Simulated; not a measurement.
Results of a calculation; reference values are marked as such.
Species: neutral indium. Configuration: [Kr] 4d10 5s2 6s1 (not the ground configuration). Code: a radial shooting solver on a logarithmic mesh with Libxc functionals. Model: scalar-relativistic Kohn-Sham, LDA (Slater exchange, Perdew-Zunger correlation), spin-polarised, spherical densities, point nucleus; open shells are filled with parallel spins first (spin-orbit coupling, left out, can overturn this in heavy ions).

Unscreened Slater integrals over Kohn-Sham orbitals (cm^-1). They are taken over the spin-up orbitals.

integral,value
"F0(6s,6s)",26214
"F0(6s,5s)",33209
"G0(6s,5s)",1454.4
"F0(6s,4d)",34673
"G2(6s,4d)",1013.6
"F0(6s,4p)",34932
"G1(6s,4p)",526.20
"F0(5s,5s)",79365
"F0(5s,4d)",97743
"G2(5s,4d)",14357
"F0(5s,4p)",100610
"G1(5s,4p)",6050.9
"F0(4d,4d)",168850
"F2(4d,4d)",83629
"F4(4d,4d)",54643
"F0(4d,4p)",187880
"F2(4d,4p)",92763
"G1(4d,4p)",117240
"G3(4d,4p)",71701
"F0(4p,4p)",214290
"F2(4p,4p)",112010

The run behind this took 0.2 s of wall time on one thread (processor not recorded).
